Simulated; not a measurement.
## Ligand exchange: CBr3F + KCl → CBr2ClF + KBr

Species: CBr3F (tribromofluoromethane) `FC(Br)(Br)Br`, singlet; KCl, singlet; CBr2ClF (dibromochlorofluoromethane) `FC(Cl)(Br)Br`, singlet; KBr, singlet. The partners trade Br for Cl: C–Br and K–Cl bonds give way to C–Cl and K–Br.

Shapes, held fixed at every level: PBE0-D4/def2-TZVP. Programs: an electronic-structure code. The zero-point and thermal change to 298 K, harmonic and unscaled (PBE0-D4/def2-TZVP), is +0.8 kJ/mol.

| level | kind | ΔH(298 K) (kJ/mol) | less CCSD(T)/def2-TZVPP | core time (sum over the molecules) |
| --- | --- | --- | --- | --- |
| r2SCAN-D4/def2-TZVPP | meta-GGA | -23.3 | -0.6 | 42 s |
| B3LYP-D4/def2-TZVPP | global hybrid | -20.5 | +2.2 | 42 s |
| PBE0-D4/def2-TZVPP | global hybrid | -24.6 | -1.9 | 30 s |
| r2SCAN0-D4/def2-TZVPP | global hybrid | -26.7 | -4.0 | 52 s |
| B2PLYP/def2-TZVPP | double hybrid | -22.5 | +0.2 | 49 s |
| MP2/def2-SVP | perturbation theory | -42.3 | -19.6 | – |
| CCSD/def2-TZVPP | coupled cluster or CI | -23.5 | -0.8 | – |
| CCSD(T)/def2-TZVPP | coupled cluster or CI | -22.7 | 0.0 | 20 min |

The highest level, CCSD(T)/def2-TZVPP, gives ΔH(298 K) = -22.7 kJ/mol; the levels span -42.3 to -20.5. The column of differences is taken from that level and isn't an error. No measured value is set beside it here. Relativity is left out for Br unless named. Correlated rows may include outer-core shells of Br, K, which these sets cover unevenly. Core time is wall time times threads, on shared x86 and Arm servers, and rough.

Time and hardware: 32 timed runs behind this (inputs of 2 to 5 atoms) took 0.4 s to 3.2 min of wall time each (median 3.7 s), on 2 to 4 threads of AMD EPYC 7R13 or Arm Neoverse V2 (where recorded). For example: PBE0-D4/def2-TZVPP single point (4 runs), 0.91 to 3.7 s each; CCSD(T)/def2-TZVPP single point (4 runs), 1.1 s to 3.2 min each. Each time covers all that its run computed. Some hosts were shared, so the times are rough. The program was a development build.
